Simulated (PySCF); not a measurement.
Task: Give a GFN2-xTB geometry of `C=CC/C([O-])=C\C(C)=O`. (Charge -1.)

Result: 
```xyz
18
C7H9O2 angstrom
C      3.0658    0.6828   -0.6666
C      1.8326    0.6722   -0.1855
C      1.3346   -0.2320    0.8779
C      0.3927   -1.2683    0.2241
O      0.8601   -2.3810   -0.0691
C     -0.9386   -0.8892   -0.0058
C     -1.5959    0.2885    0.3688
C     -3.0944    0.3045    0.0013
O     -1.1340    1.2833    0.9564
H      3.3664    1.3375   -1.4709
H      3.8284    0.0217   -0.2849
H      1.0804    1.3348   -0.5935
H      2.1576   -0.7654    1.3602
H      0.7550    0.3420    1.6009
H     -1.5468   -1.6426   -0.4960
H     -3.2271    0.1277   -1.0650
H     -3.6183   -0.4791    0.5479
H     -3.5275    1.2689    0.2633
```

Any rigid rotation of these coordinates is as good. Atoms count from 1 in this order. C4 (vinylic carbon bearing oxygen) is planar (angles 124.1°, 118.1° and 117.8°, sum 360.0°, 0.00 Å off the plane of its three neighbours). C7 (ketone carbonyl carbon) is planar (angles 128.7°, 117.7° and 113.6°, sum 360.0°, 0.01 Å off the plane of its three neighbours). The C–C distances run from 1.324 Å (C1=C2, drawn double) to 1.545 Å (C3–C4, drawn single), a spread of 0.221 Å. Of the pairs four or more bonds apart, O9···H14 is among the closest relative to their van der Waals radii: 2.21 Å, 81 % of the sum of Bondi's values.

Bonds between heavy atoms (Å): C1=C2 1.324, C2–C3 1.482, C3–C4 1.545, C4–O5 1.242, C4=C6 1.403, C6–C7 1.400, C7–C8 1.543, C7=O9 1.244.

Structure optimised with GFN2-xTB, isolated species.

Point group: C1 (no symmetry element, even within 0.4 Å). GFN2-xTB frequencies: not computed here. Torsions: C1–C2–C3–C4 -108°, C2–C3–C4–O5 97°, C4–C6–C7–C8 -177°.

One conformer stands for the species.

The PBE0/pcSseg-1 NMR shielding run behind this (18 atoms in its input) took 29 s (wall time) on one thread of Arm Neoverse V1, with a peak memory of 0.86 GiB. The host was shared with other jobs.
